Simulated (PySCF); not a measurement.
Intended: F$_{3}$In (SMILES [F][In]([F])[F]), singlet, geometry from GFN2-xTB (such geometries of metal compounds can be far from the true shape) (all electrons, no relativity), M062X/3-21G run with PySCF.

PySCF was given this input:
```python
from pyscf import gto, scf, dft

mol = gto.M(
    atom='''
In    0.00000000    0.00000000    0.00000000
F    -1.67769182   -1.02031088    0.03026648
F     0.01519865    1.84496979   -0.67264826
F     1.66249317   -0.82465891    0.64238177
''',
    basis='3-21g',
    verbose=4,
    spin=1,
)

mf = dft.RKS(mol)
mf.xc = 'm062x'
mf.kernel()
```

What the program printed (banner, timings and long lists left out):

```
Traceback (most recent call last):
  File "input.py", line 3, in <module>
  File "site-packages/pyscf/gto/mole.py", line 119, in M
  File "site-packages/pyscf/gto/mole.py", line 2604, in build
  File "site-packages/pyscf/gto/mole.py", line 2392, in nelec
RuntimeError: Electron number 76 and spin 1 are not consistent
Note mol.spin = 2S = Nalpha - Nbeta, not 2S+1
```

Task: What went wrong, and how is it mended?

Result: spin was given the multiplicity 2S+1, but PySCF reads 2S. The program stops before any SCF cycle: `RuntimeError: Electron number 76 and spin 1 are not consistent`. Mend: spin=0.
```diff
     basis='3-21g',
-    spin=1,
 )
```
The mended run converges to -6015.38382 Eh.
